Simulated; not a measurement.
Values are calculated unless marked as measured or tabulated.
No3+, 99 electrons, occupied as [Xe] 4f14 5d10 5f13 6s1.75 6p6 7s0.25 (fractional occupations, a model configuration). Code: a radial shooting solver on a logarithmic mesh with Libxc functionals. Model: Dirac Kohn-Sham, PBEsol, spin-unpolarised, spherical densities, point nucleus; open shells fill j = l - 1/2 first.

Normalised radial functions P(r) = r R(r) (large component), r in bohr:

```
   r/bohr * 6p1/2, o 7s1/2 (the largest magnitude, 0.951, reaches the edge; | marks zero, & curves that meet)
 0.002318                             |*o
 0.003716                             | &
 0.005909                             | o*
 0.009399                             |o  *
  0.01507                            o|     *
  0.02396                           o |     *
  0.03811                           o | *
   0.0611                        *    |o
  0.09718                      *      |  o
   0.1546                           o |     *
   0.2478                         o   |       *
   0.3941                *            |     o
   0.6268                         *   o
    1.005                   o         |                          *
    1.598                             |     o                *
    2.542                             |     *             o
    4.075                             *          o
     6.48                             *o
```

6p1/2: eigenvalue -69.822 eV, 4 radial nodes at r = 0.0434, 0.130, 0.300, 0.661 bohr, <r> = 1.32 bohr, 90 % of the charge inside 1.89 bohr. 7s1/2: eigenvalue -25.624 eV, 6 radial nodes at r = 0.0125, 0.0532, 0.137, 0.298, 0.620, 1.41 bohr, <r> = 2.84 bohr, 90 % of the charge inside 4.02 bohr.

Time and hardware: the run behind this took 0.18 s of wall time on one thread (processor not recorded).
